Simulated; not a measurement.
Values are calculated unless marked as measured or tabulated.
Kinetic energies: the exact non-interacting value of the Kohn-Sham orbitals and orbital-free approximations, as 100 (|E| - |E exact|)/|E exact|, negative where the magnitude is too small. Species: Rf4+ [Rn] 5f14; At5+ [Hg]; Cu+ [Ar] 3d10. Code: a radial shooting solver on a logarithmic mesh with Libxc functionals. Model: non-relativistic Kohn-Sham, PBE, spin-polarised, spherical densities, point nucleus. Every spin shell is full or empty, so the densities are truly spherical. Functionals are evaluated on that one density, not self-consistently.

functional          Rf4+     At5+      Cu+
exact (hartree)  34333.0  21260.9  1638.82
Thomas-Fermi       -4.23    -4.51    -6.45
von Weizsacker    -67.60   -65.30   -50.06
TF + vW           +28.17   +30.18   +43.49
TF + vW/9          -0.63    -0.66    -0.90
TF + vW/5          +2.25    +2.43    +3.54
LC94               +0.04    +0.04    -0.14
APBEK              +0.06    +0.06    -0.05
revAPBEK           +0.18    +0.19    +0.19
Thakkar            -0.84    -0.78    -0.57
PG1               +11.22   +12.14   +18.74
DePristo-Kress     -0.19    -0.19    -0.22
Ernzerhof          -0.45    -0.46    -0.51

Timing: 3 timed runs behind this needed 0.27 to 0.47 s of wall time each, on one thread of Arm Neoverse N1. The hosts were shared with other jobs, which can slow a run.
